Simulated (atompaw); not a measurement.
# What the settings do to the PAW (atompaw) potential of silver (Ag)

Base potential:

```
Element                 : Ag
Generator               : atompaw 4.2.0.5
Type                    : PAW
Functional              : PBE
Relativity              : scalar-relativistic
Frozen core             : [Ar] 3d10 4s2
Valence charge          : 17
Reference configuration : 4p6 4d10 5s0.5 5p0 (charge +0.5)
Partial waves           : 5s (bound): rc 2.65 bohr; 5s channel at -0.1 Ry: rc 2.65 bohr; 4p (bound): rc 1.40 bohr; 5p (bound, empty): rc 2.65 bohr; 4d (bound): rc 1.70 bohr; 4d channel at -0.5 Ry: rc 1.70 bohr
Local potential         : troulliermartins scheme with l = 3 at 0 Ry, radius 1.90 bohr
Core correction         : smooth core density matched at 2.05 bohr
Augmentation charge     : gaussian compensation charge, radius 2.20 bohr; PAW radius 2.65 bohr; waves and projectors: custom rrkj vanderbiltortho
```

Cutoffs, loose and tight: the cutoffs (Ry, on a coarse ladder) from which the occupation-weighted sum of valence levels, in a spherical-Bessel basis at the reference potential, stays within 10 and 1 mRy of its value at 400 Ry. They see the waves, projectors and local potential, not the compensation charge or the core. A dash means not determined.

A true bound ghost makes a file unfit for plane-wave use even where its test errors are small: the radial tests pick states by their node count and pass the ghost by.

| change | outcome | cutoff, loose | cutoff, tight | bound ghosts |
| --- | --- | --- | --- | --- |
| base | generated | 50 Ry | 90 Ry | s |
| reference 4p6 4d8 5s0 5p0 | failed: atompaw: The overlap operator has at least one negative eigenvalue! | – | – | – |
| wave 4d channel at -0.5 Ry: rc 1.70 bohr becomes 4d channel at 2.06 Ry: rc 1.70 bohr | generated | 50 Ry | 90 Ry | s |
| core correction smooth core density matched at 2.34 bohr | generated | 50 Ry | 90 Ry | s |
| augmentation gaussian compensation charge, radius 2.20 bohr; PAW radius 2.65 bohr; waves and projectors: custom rrkj gramschmidtortho | generated | 50 Ry | 90 Ry | s |
| wave 5s channel at -0.1 Ry: rc 2.65 bohr becomes 5s channel at -0.1 Ry: rc 2.30 bohr | failed: atompaw: The overlap operator has at least one negative eigenvalue! | – | – | – |
| augmentation besselshape compensation charge, radius 2.20 bohr; PAW radius 2.65 bohr; waves and projectors: custom rrkj vanderbiltortho | generated | 50 Ry | 90 Ry | s |
| augmentation gaussian compensation charge, radius 2.20 bohr; PAW radius 2.65 bohr; waves and projectors: custom polynom vanderbiltortho | failed: atompaw: The overlap operator has at least one negative eigenvalue! | – | – | – |
| augmentation gaussian compensation charge, radius 1.12 bohr; PAW radius 2.65 bohr; waves and projectors: custom rrkj vanderbiltortho | generated | 50 Ry | 90 Ry | s |
| functional PBEsol | generated | 50 Ry | 90 Ry | s |

**Question.** What comes out with this change to the base: local potential troulliermartins scheme with l = 3 at 0 Ry, radius 2.60 bohr?

**Answer.** outcome: generated; cutoff, loose: 50 Ry; cutoff, tight: 90 Ry; bound ghosts: none.

Timing: 11 timed runs behind this (3 unconverged or failed) lasted 1.6 to 6.7 s of wall time each (median 4.5 s), on one thread (processor not recorded).
